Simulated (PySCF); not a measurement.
Zero-point energy (kcal/mol) of eight silicon and germanium compounds: PBE-D3(BJ) beside PBE0-D3(BJ), computed with PySCF for isolated molecules in the bases named; differences from unrounded values. The eight are the first of their class met in an unordered collection, after screening for sound electronic states; none was chosen by its value. Each level has its own optimised geometry.

```json
[
 {"molecule": "CH₁₀FNSi₃, SMILES C[SiH2][Si@@H](N)[SiH2]F", "basis": "def2-SVP", "PBE0-D3(BJ)": "68.69", "PBE-D3(BJ)": "66.46", "difference": "-2.22"},
 {"molecule": "Si(F)2(OH)(OSiH3) (F₂H₄O₂Si₂), SMILES [Si](F)(O[SiH3])(F)O", "basis": "def2-SVP", "PBE0-D3(BJ)": "32.07", "PBE-D3(BJ)": "30.99", "difference": "-1.08"},
 {"molecule": "C2H8N2Si2, SMILES CN[Si@@H]1[SiH2]N=C1", "basis": "def2-SVP", "PBE0-D3(BJ)": "63.70", "PBE-D3(BJ)": "61.33", "difference": "-2.37"},
 {"molecule": "C5H12Si, SMILES [SiH3][C@@]1(C[C@H]1C)C", "basis": "def2-SVP", "PBE0-D3(BJ)": "95.71", "PBE-D3(BJ)": "92.58", "difference": "-3.13"},
 {"molecule": "Si(F)3(SiH3) (F₃H₃Si₂), SMILES F[Si](F)(F)[SiH3]", "basis": "def2-SVP", "PBE0-D3(BJ)": "21.56", "PBE-D3(BJ)": "20.82", "difference": "-0.74"},
 {"molecule": "Si(F)(Br)(Me)(NH2) (CH₅BrFNSi), SMILES C[Si](N)(F)Br", "basis": "def2-SVP", "PBE0-D3(BJ)": "42.34", "PBE-D3(BJ)": "41.05", "difference": "-1.29"},
 {"molecule": "C₄H₁₀Si₂, SMILES C=C[Si@H]1CC[SiH2]1", "basis": "def2-SVP", "PBE0-D3(BJ)": "77.31", "PBE-D3(BJ)": "74.76", "difference": "-2.55"},
 {"molecule": "C₂H₇ClOSi₂, SMILES C=C([SiH3])[Si@H](O)Cl", "basis": "def2-SVP", "PBE0-D3(BJ)": "52.20", "PBE-D3(BJ)": "50.40", "difference": "-1.80"}
]
```

PBE-D3(BJ) lies below PBE0-D3(BJ) in 8 and above it in 0 of the eight; the mean signed difference is -1.90 and the largest -3.13 kcal/mol.
